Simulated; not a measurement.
`[AlH2][N]([SiH3])[SiH3]` and `[CH3][Zn][N]([SiH3])[SiH3]` differ in one atom or group.

PBE0-D4/def2-TZVP geometries, multiplicity 1. Each molecule was computed in one conformer, which needn't be the lowest.

Scalar relativity is left out up to krypton.

```csv
property,`[AlH2][N]([SiH3])[SiH3]`
LUMO energy (ωB97M-V/def2-TZVPP) / eV,0.36
HOMO–LUMO gap (B3LYP/def2-TZVPP) / eV,6.30
HOMO energy (ωB97M-V/def2-TZVPP) / eV,-10.19
size of the dipole moment (PBE/def2-TZVPP) / D,0.25
size of the dipole moment (B3LYP/def2-TZVPP) / D,0.29
size of the dipole moment (ωB97M-V/def2-TZVPP) / D,0.33
```

Give the same properties after the change, and the shifts. (Estimate.)

The calculation gave: 
```
                                          property  `[CH3][Zn][N]([SiH3])[SiH3]`  shift
             LUMO energy (ωB97M-V/def2-TZVPP) / eV                          0.89   0.53
             HOMO–LUMO gap (B3LYP/def2-TZVPP) / eV                          6.23  -0.07
             HOMO energy (ωB97M-V/def2-TZVPP) / eV                         -9.57   0.62
    size of the dipole moment (PBE/def2-TZVPP) / D                          1.83   1.58
  size of the dipole moment (B3LYP/def2-TZVPP) / D                          1.77   1.48
size of the dipole moment (ωB97M-V/def2-TZVPP) / D                          1.71   1.38
```

Dipoles are sizes alone; their direction can turn.

B3LYP here is the variant with VWN-RPA as its local correlation; programs differ in this.

Positive LUMOs are unbound, so they and the gaps depend on the basis.

Wall-clock times of runs on species here (12 to 14 atoms): PBE0-D4/def2-TZVPP single point (2 runs), 1.9 to 5.5 s each on 2 to 4 threads, plus one NVIDIA H100 GPU for one of the runs; PBE0-D4/def2-TZVP vibrational analysis (2 runs), 86 s to 2.1 min each on 2 to 4 threads, plus one NVIDIA H100 GPU for one of the runs. They ran on AMD EPYC 7R13 or Intel Xeon 6975P-C. The hosts and some GPUs were shared with other jobs. The program was a development build.
